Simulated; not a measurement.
Worked example: InH2F + CHBr2 → InH2 + CHBr2F

Species: InH2F `[F][InH2]`, singlet; CHBr2 `Br[CH]Br`, doublet; InH2 `[InH2]`, doublet; CHBr2F (dibromofluoromethane) `FC(Br)Br`, singlet. A radical takes F: the energy is the difference in strength between the In–F bond broken and the C–F bond made.

Shapes, held fixed at every level: PBE0-D4/def2-TZVP. Programs: an electronic-structure code. The zero-point and thermal change to 298 K, harmonic and unscaled (PBE0-D4/def2-TZVP), is +3.2 kJ/mol.

At CCSD(T)/def2-TZVPP; 1 Eh = 2625.50 kJ/mol:

```
species   energy (Eh)
  InH2F   -290.431529
  CHBr2  -5183.979817
   InH2   -190.619024
 CHBr2F  -5283.774106
```

Q: Work out ΔH(298 K) of the reaction at this level.

A: 
1. Products less reactants: (-190.619024) + (-5283.774106) − [(-290.431529) + (-5183.979817)] = 0.018216 Eh = +47.8 kJ/mol.
2. With the thermal change: +47.8 + (+3.2) = +51.0 kJ/mol.

Other levels give +25.3 (SPW92/def2-TZVPP) to +55.0 kJ/mol (B2PLYP/def2-TZVPP). No measured value is set beside it here. Open shells run unrestricted. For atoms past krypton def2 sets carry core potentials with scalar relativity. Relativity is left out for Br. Outer-core shells of Br, In are correlated in most correlated rows, in sets that cover them unevenly.

Cost: 32 timed runs behind this (inputs of 3 to 5 atoms) took 0.45 to 70 s of wall time each (median 2.4 s), on 2 to 4 threads of Arm Neoverse V1 (where recorded). Of these: CCSD(T)/def2-TZVPP single point (4 runs), 2.5 to 70 s each; PBE0-D4/def2-TZVP vibrational analysis (4 runs), 11 to 63 s each. This isn't a like-for-like benchmark. Some hosts were shared with other jobs. The program was a development build.
